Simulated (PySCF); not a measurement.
A species of formula C3H10Ge has this rotational fingerprint, computed with PySCF, PBE0-D3(BJ)/def2-SVP geometry optimisation, gas phase:

```
Rotational constants : A = 4747, B = 4746, C = 2924 MHz
Dipole components    : |μa| = 0.00 D, |μb| = 0.00 D, |μc| = 0.55 D
Inertial defect      : -40.14 u·Å²
κ                    : 1.00
```

Problem. Which candidate fits, each taken in the one conformer that was computed?
A. `[CH3:1][CH2:2][CH2:3][GeH3:4]` with C1–C2–C3–Ge4 63°
B. `[GeH]([CH3])([CH3])[CH3]`
C. GeH2MeEt (`C[CH2][GeH2][CH3]`)
D. `C[CH](C)[GeH3]` (Ge(iPr)H3)

Solution. B. It is [CH3][GeH]([CH3])[CH3]. The candidates at the same level (rigid rotor, commonest isotopes):

```
                   SMILES  A (MHz)  B (MHz)  C (MHz)  μa (D)  μb (D)  μc (D)  Δ (u·Å²)  point group                        rotor
[H][Ge]([H])([CH3])[CH2]C    11705     2445     2160    0.01    0.78    0.00    -15.90      near Cs  near-prolate asymmetric top
[H][Ge]([H])([H])[CH](C)C     7334     2751     2189    0.81    0.00    0.23    -21.75           Cs               asymmetric top
            CC[CH2][GeH3]     9891     2153     1927    0.77    0.44    0.12    -23.58           C1  near-prolate asymmetric top
   [CH3][GeH]([CH3])[CH3]     4747     4746     2924    0.00    0.00    0.55    -40.14            –                            –
```

`CC[CH2][GeH3]` has A 108 % too high; `[H][Ge]([H])([CH3])[CH2]C` has A 147 % too high; `[H][Ge]([H])([H])[CH](C)C` has A 55 % too high. No structure here is proved a minimum.

Timing: 4 timed runs behind this (PBE0-D3(BJ)/def2-SVP geometry optimisation; inputs of 14 atoms) took 21 to 81 s of wall time each, on one thread of Arm Neoverse V1 or Intel Xeon at 2.5 GHz (where recorded). Some hosts were shared with other jobs, which can slow a run.
